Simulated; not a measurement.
The numbers below are computed, except where a source is named.
These are the eigenvalues of the occupied orbitals of an atom or ion with whole-number occupations (eV). Level of theory: scalar-relativistic Kohn-Sham, PBEsol, spin-polarised, spherical densities, finite nucleus; Fermi nuclear charge, rms radius of each element as measured or else 0.836 A^(1/3) + 0.57 fm (a radial shooting solver on a logarithmic mesh with Libxc functionals).

| orbital | eigenvalue |
|---|---|
| 1s down | -146195.5 |
| 1s up | -146195.5 |
| 2s up | -28392.47 |
| 2s down | -28392.46 |
| 2p up | -22725.51 |
| 2p down | -22725.50 |
| 3s up | -7397.561 |
| 3s down | -7397.255 |
| 3p up | -5857.136 |
| 3p down | -5856.809 |
| 3d up | -4707.805 |
| 3d down | -4707.543 |
| 4s up | -2003.654 |
| 4s down | -2003.449 |
| 4p up | -1502.414 |
| 4p down | -1502.237 |
| 4d up | -1064.574 |
| 4d down | -1064.375 |
| 4f up | -624.5516 |
| 4f down | -624.2504 |
| 5s up | -485.6903 |
| 5s down | -484.7900 |
| 5p up | -324.2355 |
| 5p down | -323.1152 |
| 5d up | -173.4630 |
| 5d down | -172.1994 |
| 6s up | -92.2363 |
| 6s down | -91.1941 |
| 6p up | -54.2931 |
| 6p down | -53.5721 |
| 5f up | -36.3953 |
| 5f down | -35.2007 |

Which element is it, and in what charge state? The configuration may be excited. Open shells, if any, are filled with parallel spins first.

Answer. Z = 101, mendelevium, charge +3: Md3+ in [Rn] 5f12. The list shows which subshells hold electrons but not how many an open one holds; the 1s level, -5372.6 hartree, gives Z - s = 103.7 by -(Z - s)^2/2, which with screening and relativity narrows Z to a few neighbours, and the depths of the outer levels then fix element, charge and occupations together.

The calculation behind this took 0.37 s (wall time) on one thread (processor not recorded).
